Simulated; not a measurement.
Reactions of BH3SSeSi, SMILES `[SeH][SiH]1BS1`.

Program: an electronic-structure code. Geometries: PBE0-D4/def2-TZVP. ΔE: electronic, gas phase. CCSD(T)/CBS adds triple-zeta CCSD(T) − MP2 to the extrapolated MP2 energy (def2 sets, frozen cores). This one scheme is used for every species, atoms too. Functionals use def2-TZVPP. No spin–orbit coupling; open shells (•) take unrestricted orbitals. Spin–orbit coupling would lower the free atoms: a little for B, S, Si; clearly for Se. For Ge, Se outer-core shells are correlated without core-valence functions, so the limit isn't a true one: a few kJ/mol of doubt a bond, and 10 to 20 or more in all where bonds break to atoms. Scalar relativity is left out up to krypton. Each species was taken in one conformer, which may not be the lowest. Close contacts that the SMILES don't draw, and that count in the energies: Se···B 2.35 Å in `CBC[SeH]`; Se···Al 2.70 Å in `[AlH2][CH2][SiH2][SeH]`.

```json
{"reaction": "`[SeH][SiH]1BS1` + `CBC` → `CBC[SeH]` + `B1[SiH2]S1`", "HF/CBS(def2) (kJ/mol)": "111", "PBE0-D4 (kJ/mol)": "91", "ωB97X-V (kJ/mol)": "93", "ωB97M-V (kJ/mol)": "92", "CCSD(T)/CBS(def2) (kJ/mol)": "90"}
{"reaction": "`[SeH][SiH]1BS1` + `B[CH2][GeH3]` → `B1[SiH2]S1` + `B[CH2][GeH2][SeH]`", "HF/CBS(def2) (kJ/mol)": "-1", "PBE0-D4 (kJ/mol)": "9", "ωB97X-V (kJ/mol)": "5", "ωB97M-V (kJ/mol)": "6", "CCSD(T)/CBS(def2) (kJ/mol)": "7"}
{"reaction": "`[SeH][SiH]1BS1` + `[Cl][GeH]([Cl])[Cl]` → `[Cl][Ge]([Cl])([Cl])[SeH]` + `B1[SiH2]S1`", "HF/CBS(def2) (kJ/mol)": "10", "PBE0-D4 (kJ/mol)": "9", "ωB97X-V (kJ/mol)": "8", "ωB97M-V (kJ/mol)": "8", "CCSD(T)/CBS(def2) (kJ/mol)": "9"}
{"reaction": "`[SeH][SiH]1BS1` + CH₄ → `C[SiH]1BS1` + H₂Se", "HF/CBS(def2) (kJ/mol)": "64", "PBE0-D4 (kJ/mol)": "72", "ωB97X-V (kJ/mol)": "66", "ωB97M-V (kJ/mol)": "66", "CCSD(T)/CBS(def2) (kJ/mol)": "71"}
{"reaction": "`[SeH][SiH]1BS1` + `[AlH2][CH2][SiH3]` → `[AlH2][CH2][SiH2][SeH]` + `B1[SiH2]S1`", "HF/CBS(def2) (kJ/mol)": "-16", "PBE0-D4 (kJ/mol)": "-39", "ωB97X-V (kJ/mol)": "-35", "ωB97M-V (kJ/mol)": "-37", "CCSD(T)/CBS(def2) (kJ/mol)": "-36"}
{"reaction": "`[SeH][SiH]1BS1` + PH₃ → `P[SeH]` + `B1[SiH2]S1`", "HF/CBS(def2) (kJ/mol)": "44", "PBE0-D4 (kJ/mol)": "51", "ωB97X-V (kJ/mol)": "50", "ωB97M-V (kJ/mol)": "50", "CCSD(T)/CBS(def2) (kJ/mol)": "52"}
{"reaction": "`[SeH][SiH]1BS1` + `C=C(C)CN` → `C=C([SeH])CN` + `C[SiH]1BS1`", "HF/CBS(def2) (kJ/mol)": "79", "PBE0-D4 (kJ/mol)": "66", "ωB97X-V (kJ/mol)": "65", "ωB97M-V (kJ/mol)": "65", "CCSD(T)/CBS(def2) (kJ/mol)": "66"}
{"reaction": "`[SeH][SiH]1BS1` + H₂ → `B1[SiH2]S1` + H₂Se", "HF/CBS(def2) (kJ/mol)": "20", "PBE0-D4 (kJ/mol)": "50", "ωB97X-V (kJ/mol)": "42", "ωB97M-V (kJ/mol)": "44", "CCSD(T)/CBS(def2) (kJ/mol)": "49"}
{"reaction": "`[SeH][SiH]1BS1` + `N[SiH3]` → `N[SiH2][SeH]` + `B1[SiH2]S1`", "HF/CBS(def2) (kJ/mol)": "-9", "PBE0-D4 (kJ/mol)": "-6", "ωB97X-V (kJ/mol)": "-7", "ωB97M-V (kJ/mol)": "-7", "CCSD(T)/CBS(def2) (kJ/mol)": "-6"}
{"reaction": "`[SeH][SiH]1BS1` → B• + 3 H• + S• + Se• + Si•", "HF/CBS(def2) (kJ/mol)": "1555", "PBE0-D4 (kJ/mol)": "2207", "ωB97X-V (kJ/mol)": "2209", "ωB97M-V (kJ/mol)": "2195", "CCSD(T)/CBS(def2) (kJ/mol)": "2189"}
```

Largest T1 diagnostic: 0.017, for `B1[SiH2]S1`.

Wall-clock times of runs on species here (2 to 14 atoms): PBE0-D4/def2-TZVPP single point (20 runs), 0.05 to 7 s each; wB97X-V/def2-TZVPP single point (20 runs), 0.15 to 13 s each; B97M-V/def2-TZVPP single point (18 runs), 0.15 to 14 s each; PBE0-D4/def2-TZVP relaxation (20 runs), 0.15 to 92 s each; CCSD(T)/def2-TZVPP single point (20 runs), 0.1 s to 7.2 min each; PBE0-D4/def2-TZVP vibrational analysis (18 runs), 0.15 s to 3.4 min each. They ran on 2 to 4 threads of various AMD EPYC, Arm Neoverse and Intel Xeon processors (where recorded). Some hosts were shared, and the program was a development build.
